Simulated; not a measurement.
Cr(NMe3)2Cl3 (C6H18Cl3CrN2). Total charge 0; quartet. Geometry r2SCAN-D4/def2-SVP; atoms count from 1.

```xyz
30

Cr    0.0100    0.0070   -0.0010
N    -0.7893    1.4048    1.4627
C    -1.9070    2.1342    0.8274
C    -1.2814    0.6820    2.6567
C     0.2381    2.3762    1.9001
H    -2.3423    2.8558    1.5440
H    -2.6777    1.4166    0.5151
H    -1.5295    2.6742   -0.0519
H    -2.0897   -0.0005    2.3676
H    -0.4553    0.1009    3.0890
H    -1.6530    1.4100    3.4022
H     1.0715    1.8349    2.3663
H     0.6125    2.9326    1.0322
H    -0.2085    3.0754    2.6314
N     0.7820   -1.4028   -1.4686
C    -0.0278   -1.2654   -2.6976
C     2.2005   -1.1272   -1.7889
C     0.6830   -2.7885   -0.9596
H     0.3553   -1.9476   -3.4799
H     0.0352   -0.2279   -3.0556
H    -1.0739   -1.5135   -2.4727
H     2.2937   -0.1206   -2.2139
H     2.7968   -1.1849   -0.8686
H     2.5627   -1.8776   -2.5164
H     1.2722   -2.8730   -0.0366
H    -0.3648   -3.0275   -0.7417
H     1.0786   -3.4901   -1.7177
Cl    0.7741    1.7442   -1.2547
Cl   -1.9540   -1.1645    0.0684
Cl    1.5878   -0.6372    1.4625
```

Single mean-field runs in def2-TZVP are fitted with def2-universal-jkfit.

(1) Estimate the Mulliken populations of the heavy atoms from the PBE0/def2-TZVP orbitals of the program.

(2) Where does the spin sit?

(3) And the Mayer bond orders between heavy atoms (over 0.3)?

Answers

(1) 
```json
{"atom": "Cr1", "charge (e)": "0.46", "spin (α − β)": "3.19", "d electrons": "4.47"}
{"atom": "N2", "charge (e)": "-0.16", "spin (α − β)": "-0.08", "d electrons": "–"}
{"atom": "C3", "charge (e)": "-0.28", "spin (α − β)": "0.00", "d electrons": "–"}
{"atom": "C4", "charge (e)": "-0.26", "spin (α − β)": "0.00", "d electrons": "–"}
{"atom": "C5", "charge (e)": "-0.26", "spin (α − β)": "0.00", "d electrons": "–"}
{"atom": "N15", "charge (e)": "-0.16", "spin (α − β)": "-0.08", "d electrons": "–"}
{"atom": "C16", "charge (e)": "-0.28", "spin (α − β)": "0.00", "d electrons": "–"}
{"atom": "C17", "charge (e)": "-0.26", "spin (α − β)": "0.00", "d electrons": "–"}
{"atom": "C18", "charge (e)": "-0.26", "spin (α − β)": "0.00", "d electrons": "–"}
{"atom": "Cl28", "charge (e)": "-0.44", "spin (α − β)": "0.00", "d electrons": "–"}
{"atom": "Cl29", "charge (e)": "-0.45", "spin (α − β)": "0.00", "d electrons": "–"}
{"atom": "Cl30", "charge (e)": "-0.41", "spin (α − β)": "-0.03", "d electrons": "–"}
```
Mulliken values depend strongly on the basis.

(2) Summed by element: Cr 3.19, N -0.16, C -0.01, H 0.01, Cl -0.03, of 3 unpaired in all. Largest on single atoms: Cr1 3.19, N2 -0.08, N15 -0.08.

(3) Cr1–N2 0.55 (2.18 Å); Cr1–N15 0.55 (2.18 Å); Cr1–Cl28 0.94 (2.27 Å); Cr1–Cl29 0.93 (2.29 Å); Cr1–Cl30 0.98 (2.25 Å); N2–C3 0.92 (1.48 Å); N2–C4 0.92 (1.48 Å); N2–C5 0.92 (1.48 Å); N15–C16 0.92 (1.48 Å); N15–C17 0.92 (1.48 Å); N15–C18 0.92 (1.48 Å).
